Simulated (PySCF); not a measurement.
Does the answer move with the share of exact exchange?

Compound: C4H8BF.
InChI=1S/C4H8BF/c1-5(2)3-4-6/h3-4H,1-2H3/b4-3-

Torsions of this conformer, `[CH3:1][B:2]([CH3:3])/[CH:4]=[CH:5]\[F:6]`: C1–B2–C4–C5 -2°.

PySCF, def2-SVPD basis, density fitting, gas phase, PBE0-D3(BJ)/def2-SVP geometry; singlet excitations by full TDDFT with frozen cores, triplets by Tamm–Dancoff TDDFT and ionisation energies by ΔSCF, from the lowest of the holes tried. One functional is left out:

```
functional  exact exchange (%)  HOMO energy (eV)  LUMO energy (eV)  lowest singlet excitation (eV)  lowest triplet excitation (eV)  dipole moment (D)  mean polarisability (au)  vertical ionisation energy (eV)
       LDA                   0             -6.91             -2.57                            4.86                            3.89              1.200                      69.9                            10.27
       PBE                   0             -6.73             -2.33                            4.97                            3.74              1.178                      68.9                            10.02
     B3LYP                  20             -7.67             -1.60                            5.54                            3.79              1.261                      66.6                            10.16
 BHandHLYP                  50             -8.92             -0.32                            6.20                            3.73              1.338                      64.0                            10.02
```

Task: Predict the row of PBE0 (25 % exact exchange) by straight lines through the other rows, and check it.

Result: 
| property | line | computed | computed − line | B3LYP (20 %), for comparison |
| --- | --- | --- | --- | --- |
| HOMO energy (eV) | -7.87 | -7.90 | -0.03 | -7.67 |
| LUMO energy (eV) | -1.39 | -1.39 | 0.00 | -1.60 |
| lowest singlet excitation (eV) | 5.59 | 5.63 | +0.04 | 5.54 |
| lowest triplet excitation (eV) | 3.77 | 3.73 | -0.04 | 3.79 |
| dipole moment (D) | 1.267 | 1.247 | -0.020 | 1.261 |
| mean polarisability (au) | 66.5 | 66.0 | -0.5 | 66.6 |
| vertical ionisation energy (eV) | 10.10 | 10.91 | +0.81 | 10.16 |

Task: Which of these properties follows the share of exact exchange most closely, and which least?

Result: Most closely the HOMO energy, least the vertical ionisation energy; the correlations over the tabulated rows are HOMO energy -0.997, LUMO energy 0.995, lowest singlet excitation 0.993, dipole moment 0.988, mean polarisability -0.980, lowest triplet excitation -0.544, vertical ionisation energy -0.468. The HOMO energy moves by -0.420 eV for every 10 %. Functionals with the same share still differ in their other parts: at 0 % LDA and PBE differ by 0.18 eV in it.

Wall times with 14 atoms in the input: TDDFT BHandHLYP/def2-SVPD, 2.5 min; TDDFT LDA/def2-SVPD, 3.2 min; TDDFT PBE/def2-SVPD, 3.9 min; TDDFT B3LYP/def2-SVPD, 4.9 min; TDDFT PBE0/def2-SVPD, 5.4 min. They ran on one thread of Arm Neoverse N1. Each time covers all that its run computed. The hosts were shared with other jobs.
